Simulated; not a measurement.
Q: Ionisation of the einsteinium ion Es2+, [Rn] 5f11, to [Rn] 5f10 as the strength of local exchange is varied. All-electron calculation, scalar-relativistic Kohn-Sham, Slater X-alpha exchange (alpha = 2/3 is LDA exchange), no correlation, spin-polarised, spherical densities, finite nucleus; open shells are filled with parallel spins first (spin-orbit coupling, left out, can overturn this in heavy ions); Fermi nuclear charge, rms radius 5.85 fm (estimated from 0.836 A^(1/3) + 0.57 fm). Program: a radial shooting solver on a logarithmic mesh with Libxc functionals.

alpha  E(Es2+) (hartree)  exchange (hartree)  IE (eV)  -e of the level emptied (eV)  <r> of it (bohr)
0.575        -33695.8811           -441.4734   21.815                   14.985 (5f)             1.185
0.652        -33755.6135           -501.5364   23.446                   16.440 (5f)             1.165
0.667        -33767.2628           -513.2626   23.772                   16.734 (5f)             1.161
0.688        -33783.5790           -529.6935   24.233                   17.149 (5f)             1.156
0.888        -33939.3898           -686.9983   28.875                   21.396 (5f)             1.110
0.924        -33967.5160           -715.4706   29.757                   22.213 (5f)             1.103
?            -33746.2972           -492.1614   23.187                   16.208 (5f)             1.168

Which alpha was used in the last row?

A: alpha = 0.64. NIST Atomic Spectra Database: 22.7 +/- 0.4 eV (semi-empirical). The Delta-SCF value meets it near alpha = 0.62. Open shells are spherical and high-spin; term and fine-structure splittings are not resolved. Spin-orbit splitting is averaged out at the scalar-relativistic level.

Time and hardware: 14 timed runs behind this took 0.42 to 0.44 s of wall time each (median 0.43 s), on one thread (processor not recorded).
